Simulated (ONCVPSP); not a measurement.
## What one change does to a pseudopotential (thorium, ONCV)

```
Element                 : Th
Generator               : ONCVPSP 4.0.1
Type                    : optimised norm-conserving Vanderbilt (ONCV)
Functional              : PBE
Relativity              : fully relativistic
Frozen core             : [Xe] 4f14 5d10
Valence charge          : 12
Reference configuration : 6s2 6p6 6d2 (charge +2)
Partial waves           : 6s: rc 2.00 bohr, ncon 3, nbas 7, qcut 4.6 1/bohr, 2 projectors, debl 2.6 Ha; 6p: rc 2.00 bohr, ncon 4, nbas 7, qcut 3.6 1/bohr, 2 projectors, debl 2.1 Ha; 6d: rc 3.45 bohr, ncon 5, nbas 9, qcut 4.1 1/bohr, 2 projectors, debl 2.7 Ha; f scattering state at 0.12 Ha: rc 3.20 bohr, ncon 4, nbas 8, qcut 3.8 1/bohr, 2 projectors, debl 3.5 Ha
Local potential         : polynomial inside 1.85 bohr (lpopt 3, dvloc0 0 Ha)
Core correction         : none
```

Open shells are filled in proportion to 2j + 1.

In the f channel the program set the typed energies aside and used -0.594, 2.906 Ha (j = l + 1/2; the other j can differ).

All-electron outer shells of the reference configuration (PBE, scalar-relativistic, ld1.x):

```
shell  level (eV)  outermost node (bohr)  outermost maximum (bohr)
   6p      -36.16                   0.92                      1.67
   6d      -14.90                   1.12                      2.31
```

Change: p: rc 1.52; local potential polynomial inside 1.52 bohr (lpopt 3, dvloc0 0 Ha).

Cutoffs: the cutoffs (Ha) at which the residual kinetic energy of the hardest occupied pseudo-wave falls to 1 and 0.1 mHa per electron; they do not see the model core or the augmentation charge, which bear on the density cutoff. Errors are all-electron minus pseudo energies relative to the spin-unpolarised reference configuration.

**Question.** Predict the effect on cutoff, ghosts and configuration errors.

**Answer.** The potential gets harder (31 Ha and 38 Ha → 58 Ha and 71 Ha); a bound ghost appears in p, which as a rule spoils a file; the lowest positive-energy flag moves from s at 91.9 eV to s at 29.4 eV; of the 4 tests that both files solve, the error grows in 2 and shrinks in 1 by more than 15 % and 0.3 meV (median size 2.0 → 2.8 meV). A smaller radius makes the pseudo-wave follow the all-electron one further in, where it bends more sharply, so more plane waves are needed.

```tsv
quantity	base	changed
cutoff, loose	31 Ha	58 Ha
cutoff, tight	38 Ha	71 Ha
loose cutoff by channel	s 9.4 Ha, p 31 Ha, d 4.8 Ha	s 9.4 Ha, p 58 Ha, d 4.8 Ha
bound ghosts	none	p3/2
GHOST(+) flags under 300 eV	s at 91.9 eV	s at 29.4 eV, f7/2 at 72.2 eV, f5/2 at 73.0 eV, p3/2 at 81.0 eV, p1/2 at 130.5 eV
error for 6s2 6p6 6d2 7s2, meV [ΔE -19.07 eV]	-0.4	+2.8
error for 6s2 6p6 6d2 7s1, meV [ΔE -12.18 eV]	+1.0	+2.8
error for 6s2 6p6 6d1, meV [ΔE 18.77 eV]	-2.9	-2.5
error for 6s2 6p6 6d1 7s2, meV [ΔE -12.88 eV]	-14	-8.5
s: phases at 2.03 bohr within 0.05 rad from the reference energy up to (Ha; the scan ends near 5)	1.8	1.0
d5/2: phases at 3.49 bohr within 0.05 rad from the reference energy up to (Ha; the scan ends near 5)	0.5	0.5
d3/2: phases at 3.49 bohr within 0.05 rad from the reference energy up to (Ha; the scan ends near 5)	0.4	0.4
f7/2: phases at 3.25 bohr within 0.05 rad from the reference energy up to (Ha; the scan ends near 5)	-0.6	-0.5
f5/2: phases at 3.25 bohr within 0.05 rad from the reference energy up to (Ha; the scan ends near 5)	-0.6	-0.6
```

 A true bound ghost makes a file unfit for plane-wave use even where its test errors are small: the radial tests pick states by their node count and pass the ghost by.

Time and hardware: of two timed runs behind this, the shorter took 7.8 s of wall time and the longer 7.9 s, on one thread (processor not recorded).
